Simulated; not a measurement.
**Question.** Predict a relaxed structure of In(H2S)Et3 (C₆H₁₇InS), charge 0, singlet, at r2SCAN-D4/def2-SVP.

**Answer.** 
```xyz
25

In   -0.055   -0.247   -0.163
S     1.155    2.406    0.029
H     0.743    2.753   -1.213
H     0.052    2.940    0.603
C    -2.103    0.572   -0.037
C    -3.202   -0.477   -0.212
H    -2.202    1.357   -0.810
H    -2.213    1.080    0.939
H    -4.218   -0.043   -0.150
H    -3.135   -0.985   -1.190
H    -3.148   -1.264    0.560
C     0.899   -0.972    1.683
C     0.650   -0.071    2.892
H     1.981   -1.083    1.493
H     0.520   -1.992    1.881
H     1.119   -0.457    3.816
H     1.056    0.946    2.740
H    -0.428    0.046    3.106
C     0.848   -0.653   -2.131
C     2.374   -0.579   -2.133
H     0.416    0.052   -2.864
H     0.513   -1.656   -2.452
H     2.810   -0.789   -3.128
H     2.745    0.417   -1.831
H     2.821   -1.302   -1.430
```
 This is one stationary point.

In the def2 sets In takes a core potential; there is no spin–orbit coupling.

Cost: the r2SCAN-D4/def2-SVP relaxation behind this (25 atoms in its input) took 84 s of wall time on 4 threads of Arm Neoverse V2. Command: `dft run in.yaml --threads 4 --pin off --events-out ev --progress --plain --max-ram 6963MiB`. The host was shared, so the time is rough. The program was a development build.
